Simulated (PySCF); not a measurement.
Structure with atom numbers: `[CH3:1][CH2:2][O:3][c:4]1[cH:5][cH:6][cH:7][cH:8][cH:9]1`. Each H is labelled by its parent atom.

GIAO shifts from PySCF on PBE0-D3(BJ)/def2-SVP geometries (one conformer, non-relativistic, equivalent nuclei averaged), against TMS at the same level and in the same medium; PCM means IEF-PCM chloroform.

Measured (solution, not stated per compound (mostly CDCl3 or CCl4); Pretsch, Buehlmann, Badertscher, Structure Determination of Organic Compounds, 4th ed. (2009)): C2 63.2, C1 14.9, H(C2) 3.98, H(C1) 1.38 ppm.

Task: Which unscaled values do B3LYP/pcSseg-1, gas; PBE0/pcSseg-1, PCM; WP04/pcSseg-1, PCM; wB97X-D/pcSseg-1, PCM give, and how close are they?

Result: 
```
atoms  measured  B3LYP/pcSseg-1, gas  PBE0/pcSseg-1, PCM  WP04/pcSseg-1, PCM  wB97X-D/pcSseg-1, PCM
   C2      63.2                 64.1                63.6                66.2                   63.5
   C1      14.9                 17.4                17.1                18.6                   17.4
H(C2)      3.98                 3.64                3.74                3.71                   3.71
H(C1)      1.38                 1.48                1.49                1.46                   1.50
```

Mean absolute error for 13C: B3LYP/pcSseg-1, gas 1.7, PBE0/pcSseg-1, PCM 1.3, WP04/pcSseg-1, PCM 3.4, wB97X-D/pcSseg-1, PCM 1.4 ppm.

Mean absolute error for 1H: B3LYP/pcSseg-1, gas 0.22, PBE0/pcSseg-1, PCM 0.17, WP04/pcSseg-1, PCM 0.18, wB97X-D/pcSseg-1, PCM 0.20 ppm.

The carbons averaged at δ 117.9 differ by 10 ppm in this conformer.

Wall-clock times with 19 atoms in the input: WP04/pcSseg-1 NMR shielding, 33 s; PBE0/pcSseg-1 NMR shielding, 35 s; B3LYP/pcSseg-1 NMR shielding, 36 s; wB97X-D/pcSseg-1 NMR shielding, 40 s. They ran on one thread (processor not recorded). Each time covers all that its run computed.
